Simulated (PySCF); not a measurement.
One of the candidates below gave these computed data.

All candidates are C8H16.

| technique | computed result |
| --- | --- |
| Rotational structure | rotational constants A, B, C: 2.277, 2.156, 1.317 GHz [PBE0-D3(BJ)/def2-SVP] |
| Triplet | lowest triplet excitation (Tamm–Dancoff): 8.25 eV [TDA wB97X-D/def2-SVPD] |
| 1H NMR | chemical shifts (computed TMS as zero) by class: 1.42 (16 H) ppm [GIAO PBE0/pcSseg-1] |
| Polarisability | 92.4 au [wB97X-D/def2-SVPD] |
| 13C NMR | chemical shifts (computed TMS as zero) by class: 28.7 (8 C) ppm [GIAO PBE0/pcSseg-1] |
| XPS | C1s 290.1 (×8) eV [ΔSCF SCAN, pcX-2 on the ionised atom, pcseg-1 elsewhere, spin-free X2C] |
| Valence photoelectron | vertical ionisation energy: 10.12 eV [ΔSCF wB97X-D/def2-SVPD] |
| UV, first state | lowest singlet excitation: 8.40 eV (148 nm, f = 0.000) [TDDFT wB97X-D/def2-SVPD] |

Electronic properties: PySCF, gas phase, density fitting. Levels stand in brackets. One conformer (not necessarily the lowest) at the PBE0-D3(BJ)/def2-SVP geometry, without solvent, vibrations or thermal averaging. NMR classes are plain means over equivalent atoms (diastereotopic ones count apart unless rotation or inversion swaps them), as if these changed places fast.

Question: Which candidate is it?
A. `C1CCCCCCC1` (cyclooctane)
B. `C=CCCCCCC` (1-octene)
C. `C[C@H]1CC[C@H](C)CC1` (trans-1,4-dimethylcyclohexane)
D. `C[C@@H]1CCC[C@H](C)C1` (cis-1,3-dimethylcyclohexane)

Answer: A. It is `C1CCCCCCC1`. Numbering: `[CH2:1]1[CH2:2][CH2:3][CH2:4][CH2:5][CH2:6][CH2:7][CH2:8]1`. Its formula, C8H16, gives 1 degree of unsaturation: 1 ring and 0 π bonds in the structure found. 8 carbons fall into 1 class: ring CH2 carbon [C1/C2/C3/C4/C5/C6/C7/C8] (28.7 ppm, 8 C, up to 12.1 ppm apart in this geometry). All hydrogens form one class (1.42 ppm): methylene hydrogen. The core levels belong to: C1s 290.1 eV, ring CH2 carbon [C1/C2/C3/C4/C5/C6/C7/C8]. One atom of each topological class was ionised and stands for its class. The optimised geometry has point group Cs and is an asymmetric top.

The others, at the same levels:
- `C=CCCCCCC` fails: it has 8 carbon classes against 1; its computed 13C shifts are 148.9 (1 C), 121.8 (1 C), 40.1 (1 C), 36.4 (1 C), 34.9 (1 C), 34.8 (1 C), 27.1 (1 C), 16.7 (1 C) ppm, core binding energies are C1s 290.0, C1s 290.3, C1s 290.3, C1s 290.3, C1s 290.4, C1s 290.4, C1s 290.5, C1s 290.5 eV and 1H shifts are 6.05 (1 H), 5.33 (1 H), 5.21 (1 H), 1.95 (2 H), 1.20 (2 H), 1.18 (2 H), 1.12 (2 H), 1.09 (2 H), 1.01 (3 H) ppm.
- `C[C@@H]1CCC[C@H](C)C1` fails: it has 5 carbon classes against 1; its computed 13C shifts are 45.6 (1 C), 36.7 (2 C), 34.2 (2 C), 28.7 (1 C), 24.7 (2 C) ppm, core binding energies are C1s 290.1, C1s 290.1 (×2), C1s 290.2 (×2), C1s 290.2, C1s 290.3 (×2) eV and 1H shifts are 1.64 (1 H), 1.46 (2 H), 1.43 (1 H), 1.23 (1 H), 1.08 (2 H), 0.91 (6 H), 0.62 (2 H), 0.33 (1 H) ppm.
- `C[C@H]1CC[C@H](C)CC1` fails: its computed core binding energies are C1s 290.1 (×4), C1s 290.2 (×2), C1s 290.3 (×2) eV, rotational constant A is 4.138 GHz (against 2.277 GHz) and smallest rotational constant is 1.082 GHz (against 1.317 GHz).

Time and hardware: 10 timed runs behind this (inputs of 24 atoms) needed 39 s to 11 min of wall time each (median 80 s), on one thread (processor not recorded). For example: PBE0/pcSseg-1 NMR shielding (3 runs), 39 to 60 s each; PBE0-D3(BJ)/def2-SVP geometry optimisation (2 runs), 81 to 84 s each; TDDFT wB97X-D/def2-SVPD, 11 min. This isn't a like-for-like benchmark.
